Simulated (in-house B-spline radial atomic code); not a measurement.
# The dubnium ion Db⁵⁺: [Rn] 5f14

Method: Dirac-Kohn-Sham BLYP, spherical fractional occupations, Fermi nucleus of rms radius 5.95995 fm. Calculated with an all-electron radial atomic-structure program (B-spline basis).

Z_r = [3n² - l(l+1)]/(2<r>); Z_e = n√(-2ε); the last column is Slater's effective charge. Values are occupation-weighted means over j. An effective charge above Z reflects the relativistic contraction of the inner shells.

```json
{"shell": "1s", "electrons": "2", "ε (eV)": "-161140", "<r> (bohr)": "0.01106", "Z_r": "135.59", "Z_e": "108.83", "Slater": "104.70"}
{"shell": "2s", "electrons": "2", "ε (eV)": "-31792", "<r> (bohr)": "0.04547", "Z_r": "131.95", "Z_e": "96.68", "Slater": "100.85"}
{"shell": "2p", "electrons": "6", "ε (eV)": "-25824", "<r> (bohr)": "0.04403", "Z_r": "113.55", "Z_e": "87.13", "Slater": "100.85"}
{"shell": "3s", "electrons": "2", "ε (eV)": "-8391.2", "<r> (bohr)": "0.1195", "Z_r": "112.99", "Z_e": "74.50", "Slater": "93.75"}
{"shell": "3p", "electrons": "6", "ε (eV)": "-6750.5", "<r> (bohr)": "0.1256", "Z_r": "99.53", "Z_e": "66.82", "Slater": "93.75"}
{"shell": "3d", "electrons": "10", "ε (eV)": "-5262.5", "<r> (bohr)": "0.1173", "Z_r": "89.53", "Z_e": "59.00", "Slater": "83.85"}
{"shell": "4s", "electrons": "2", "ε (eV)": "-2338.3", "<r> (bohr)": "0.257", "Z_r": "93.39", "Z_e": "52.44", "Slater": "77.25"}
{"shell": "4p", "electrons": "6", "ε (eV)": "-1795.9", "<r> (bohr)": "0.2802", "Z_r": "82.09", "Z_e": "45.96", "Slater": "77.25"}
{"shell": "4d", "electrons": "10", "ε (eV)": "-1250.1", "<r> (bohr)": "0.2929", "Z_r": "71.70", "Z_e": "38.34", "Slater": "65.85"}
{"shell": "4f", "electrons": "14", "ε (eV)": "-770.22", "<r> (bohr)": "0.2812", "Z_r": "64.02", "Z_e": "30.10", "Slater": "54.45"}
{"shell": "5s", "electrons": "2", "ε (eV)": "-600.27", "<r> (bohr)": "0.5161", "Z_r": "72.66", "Z_e": "33.21", "Slater": "47.35"}
{"shell": "5p", "electrons": "6", "ε (eV)": "-420.62", "<r> (bohr)": "0.584", "Z_r": "62.50", "Z_e": "27.80", "Slater": "47.35"}
{"shell": "5d", "electrons": "10", "ε (eV)": "-233.14", "<r> (bohr)": "0.6761", "Z_r": "51.03", "Z_e": "20.70", "Slater": "33.85"}
{"shell": "6s", "electrons": "2", "ε (eV)": "-135.91", "<r> (bohr)": "1.106", "Z_r": "48.81", "Z_e": "18.96", "Slater": "15.35"}
{"shell": "6p", "electrons": "6", "ε (eV)": "-91.284", "<r> (bohr)": "1.357", "Z_r": "39.06", "Z_e": "15.54", "Slater": "15.35"}
{"shell": "5f", "electrons": "14", "ε (eV)": "-75.839", "<r> (bohr)": "0.8917", "Z_r": "35.33", "Z_e": "11.80", "Slater": "22.45"}
```

The least bound orbital is 5f7/2 at -74.39 eV, while the most diffuse is 6p3/2 (<r> = 1.434 bohr against 0.9018 bohr): energy order and size order differ.

Spin-orbit splittings of the orbital energies (j = l + 1/2 above j = l - 1/2 when positive): 2p 7573 eV, 3p 1804 eV, 3d 332 eV, 4p 500.2 eV, 4d 85.92 eV, 4f 24.54 eV, 5p 135.4 eV, 5d 19.72 eV, 6p 23.81 eV, 5f 3.379 eV.

For the 1s electron the small component carries 17.5 % of the norm, the zero-frequency Breit interaction raises the level by 823.4 eV, self-energy by 617 eV, and vacuum polarisation lowers it by 191.3 eV.

Time and hardware: the run behind this needed 2.5 s of wall time on one thread (processor not recorded).
